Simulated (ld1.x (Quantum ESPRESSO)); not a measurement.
## Mo: excitation energies, all-electron against TM

| Item | Value |
| --- | --- |
| Element | Mo (Z = 42) |
| Generator | ld1.x (Quantum ESPRESSO) 7.5 |
| Type | norm-conserving Troullier–Martins (Kleinman–Bylander form) |
| Functional | PBE |
| Relativity | scalar-relativistic |
| Frozen core | [Ar] 3d10 |
| Valence charge | 14 |
| Reference configuration | 4s2 4p6 4d5 5s1 5p0 |
| Partial waves | 4p (bound): rc 1.10 bohr; 4d (bound): rc 2.05 bohr; 4f channel at 0.25 Ry: rc 2.15 bohr; 4s (bound): rc 1.45 bohr |
| Local potential | the s channel |
| Core correction | Bessel-smoothed model core, default radius (core density twice the valence density) |

Occupied shells without a wave of their own: 5s. They enter only through the test configuration that unscreens the potential, and ld1.x also counts them in the model core charge.

Energies are relative to the spin-unpolarised reference configuration 4s2 4p6 4d5 5s1 5p0; without spin polarisation the order of configurations can differ from experiment.

ld1.x takes every shell without a wave as core, so the model core holds the 5s electrons as well and exchange and correlation see them twice. This cancels in the reference configuration, but the file is broken for other ones, and its errors say nothing about a proper core correction.

| valence configuration | charge | ΔE all-electron (eV) | error AE − PS (meV) |
| --- | --- | --- | --- |
| 4s2 4p6 4d5 5s0 5p0 | +1 | 6.890 | -421 |
| 4s2 4p6 4d4 5s0 5p0 | +2 | 22.352 | -722 |
| 4s2 4p6 4d3 5s0 5p0 | +3 | 49.096 | -1053 |
| 4s2 4p5 4d5 5s1 5p0 | +1 | 43.967 | -27 |
| 4s2 4p6 4d4 5s2 5p0 | 0 | 0.199 | +302 |
| 4s2 4p6 4d5 5s0 5p1 | 0 | 3.140 | -247 |
| 4s2 4p6 4d5 5s0.5 5p0 | +0.5 | 2.727 | -167 |

Timing: the calculation behind this took 1.8 s of wall time on one thread (processor not recorded).
